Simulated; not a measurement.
Kinetic energies: the exact non-interacting value of the Kohn-Sham orbitals and orbital-free approximations, in hartree. Species: No+ [Rn] 5f14 7s1; Li+ [He]; Ac2+ [Rn] 7s1; Hg [Hg]; Ra2+ [Rn]. Calculated with a radial shooting solver on a logarithmic mesh with Libxc functionals: non-relativistic Kohn-Sham, PBE, spin-polarised, spherical densities, point nucleus. Every spin shell is full or empty, so the densities are truly spherical. Functionals are evaluated on that one density, not self-consistently.

functional,No+,Li+,Ac2+,Hg,Ra2+
exact,32788.4,7.21521,23720.5,18408.3,23092.8
Thomas-Fermi,31393,6.4970,22666,17558,22063
von Weizsacker,10692,7.2152,8101.4,6517.1,7916.5
TF + vW,42085,13.712,30767,24075,29979
TF + vW/9,32581,7.2987,23566,18282,22942
TF + vW/5,33531,7.9400,24286,18861,23646
Thakkar,32515,7.2905,23532,18264,22910
PG1,36494,11.032,26547,20691,25856
Ernzerhof,32641,7.5508,23613,18320,22988

Run times: 5 timed runs behind this needed 0.07 to 0.34 s of wall time each (median 0.27 s), on one thread (processor not recorded).
